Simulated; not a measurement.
The gradient vanishes at this geometry of [Li(OH)]+ (point group Cs).

```xyz
3

Li    -1.0228    -0.8880    -0.8072
O      0.2388     0.2555     0.0445
H      0.7840     0.6326     0.7627
```
Charge +1, spin multiplicity 2.

Task: Minimum or saddle, according to r2SCAN/def2-TZVP, unrestricted?

Result: Minimum. Modes (cm⁻¹): 177, 466, 3688. No other multiplicity that converged ends lower. At this point <S²> = 0.75.
